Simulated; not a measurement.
All-electron atom: Lr I in [Rn] 5f14 7s2 7p1. Calculated with a radial shooting solver on a logarithmic mesh with Libxc functionals: scalar-relativistic Kohn-Sham, r2SCAN, spin-unpolarised, spherical densities, finite nucleus; meta-GGA in the generalised Kohn-Sham scheme; Fermi nuclear charge, rms radius 5.95 fm (estimated from 0.836 A^(1/3) + 0.57 fm).

X-ray form factor f0, the Fourier transform of the density (f0(0) = 103):

sin(theta)/lambda (1/angstrom),f0 (electrons)
0.05,101.284
0.1,97.497
0.15,93.100
0.2,88.454
0.25,83.671
0.3,78.906
0.4,70.048
0.5,62.571
0.6,56.446
0.8,47.163
1,40.456
1.25,34.187
1.5,29.189
2,21.377

Time and hardware: the calculation behind this took 0.18 s on one thread (processor not recorded).
